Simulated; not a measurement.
Values are calculated unless marked as measured or tabulated.
Species: Ds XI. Configuration: [Xe] 4f14 5d10 5f14 6s1 6p6 6d1 (not the ground configuration).

Code: a radial shooting solver on a logarithmic mesh with Libxc functionals. Model: scalar-relativistic Kohn-Sham, r2SCAN, spin-polarised, spherical densities, finite nucleus; open shells are filled with parallel spins first (spin-orbit coupling, left out, can overturn this in heavy ions); meta-GGA in the generalised Kohn-Sham scheme; Fermi nuclear charge, rms radius 6.05 fm (estimated from 0.836 A^(1/3) + 0.57 fm).

Energy parts (eV):
total: -1215033.63
kinetic: 1583382.28
electron-nucleus: -3200661.13
Hartree: 420013.95
exchange-correlation: -17768.73

Orbitals (lengths in bohr, moments of r in powers of bohr; <r^-3> diverges for s and p1/2):
orbital  occ.  eigenvalue (eV)  <r^-3>   <1/r>       <r^4>
1s up       1        -183260.0       -   178.5   6.992e-08
1s down     1        -183259.8       -   178.5   6.992e-08
2s up       1        -37137.67       -   42.19   8.615e-06
2s down     1        -37137.48       -   42.19   8.615e-06
2p up       3        -28302.48  106500   30.61  0.00001010
2p down     3        -28302.30  106500   30.61  0.00001010
3s up       1        -10030.28       -   15.11   0.0003056
3s down     1        -10030.17       -   15.11   0.0003056
3p up       3        -7661.268   27850   11.98   0.0004421
3p down     3        -7661.158   27850   11.98   0.0004421
3d up       5        -6161.812    2504   10.80   0.0003558
3d down     5        -6161.654    2504   10.80   0.0003558
4s up       1        -2949.897       -   6.606    0.005721
4s down     1        -2949.624       -   6.605    0.005720
4p up       3        -2181.241    8030   5.434    0.009094
4p down     3        -2180.978    8030   5.434    0.009091
4d up       5        -1607.791   679.9   4.864     0.01110
4d down     5        -1607.487   679.9   4.864     0.01110
4f up       7        -1067.966   158.9   4.503     0.01027
4f down     7        -1067.681   159.0   4.503     0.01026
5s up       1        -861.1861       -   3.103     0.08531
5s down     1        -860.6557       -   3.102     0.08526
5p up       3        -608.6182    2230   2.562      0.1525
5p down     3        -608.1469    2230   2.562      0.1520
5d up       5        -401.1654   166.8   2.189      0.2629
5d down     5        -400.5207   167.2   2.192      0.2607
6s up       1        -270.0154       -   1.430       1.406
6s down     0        -267.6247       -   1.434       1.398
5f up       7        -209.2409   28.24   1.762      0.6298
5f down     7        -208.2071   28.47   1.768      0.6181
6p up       3        -198.4804   499.3   1.151       2.895
6p down     3        -195.9629   498.7   1.151       2.897
6d up       1        -137.4448   32.05  0.9254       6.549
6d down     0        -135.1922   31.73  0.9231       6.588

The highest occupied level is 6d up at -137.44 eV. The configuration is held as typed, so some empty levels lie below it. Spin moment in Bohr magnetons: 2.

Timing: the run behind this took 0.44 s (wall time) on one thread (processor not recorded).
